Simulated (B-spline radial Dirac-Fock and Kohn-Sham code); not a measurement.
Kohn-Sham estimates against Dirac-Fock for the levels of Rn⁺

System: Rn⁺ in the configuration 1s2 2s2 2p6 3s2 3p6 3d10 4s2 4p6 4d10 4f14 5s2 5p6 5d10 6s2 6p5.

The density-functional columns are spherical, spin-unpolarised Dirac-Kohn-Sham results without Breit or QED terms: −ε is minus the orbital energy of the initial state and ΔSCF the difference of two total energies. The reference in the last column comes from ΔSCF Dirac-Fock with Breit, self-energy and vacuum polarisation, finite nucleus, configuration average. All numbers are from an atomic code on a B-spline grid, in eV; a selection of levels is shown. The Kohn-Sham columns are given as differences from the reference. For the 1s level of heavy atoms much of the gap between ΔSCF and the reference is the Breit and QED part, -581.7 eV here; for other levels the error of the functional can be larger.

```csv
level,PBE −ε − DF,PBE ΔSCF − DF,LDA −ε − DF,LDA ΔSCF − DF,Dirac-Fock
1s,-43.8,+650.0,-118.4,+572.7,98408.4
2s,-168.2,-37.6,-179.9,-48.9,18071.7
2p1/2,-111.3,+59.2,-117.0,+53.6,17346.8
2p3/2,-142.9,-5.4,-145.7,-8.0,14627.9
3s,-102.6,-63.0,-105.7,-66.0,4499.7
3p1/2,-82.5,-39.7,-83.8,-40.9,4174.4
3p3/2,-83.6,-46.1,-84.2,-46.5,3553.4
3d3/2,-60.6,-15.3,-60.5,-15.0,3031.3
3d5/2,-62.9,-19.4,-62.7,-19.1,2903.3
4s,-60.0,-41.8,-61.6,-43.4,1115.2
4p1/2,-51.3,-33.1,-52.1,-33.8,971.5
4p3/2,-50.4,-33.5,-51.2,-34.3,814.2
4d3/2,-37.2,-20.3,-37.3,-20.5,581.6
4d5/2,-37.0,-20.6,-37.2,-20.7,552.4
4f5/2,-17.5,-0.9,-17.2,-0.5,246.6
4f7/2,-17.8,-1.4,-17.4,-1.0,239.8
5s,-22.5,-12.8,-22.3,-12.5,232.4
5p1/2,-17.5,-8.1,-17.1,-7.7,178.4
5d3/2,-7.5,+0.2,-7.4,+0.4,65.53
5d5/2,-7.5,+0.1,-7.4,+0.2,61.08
6s,-6.1,-0.8,-5.8,-0.5,36.68
6p,-3.6,+0.9,-3.4,+1.1,19.78
```

Values without a named source are computed, but for edge energies of neutral atoms, which are taken from tables.
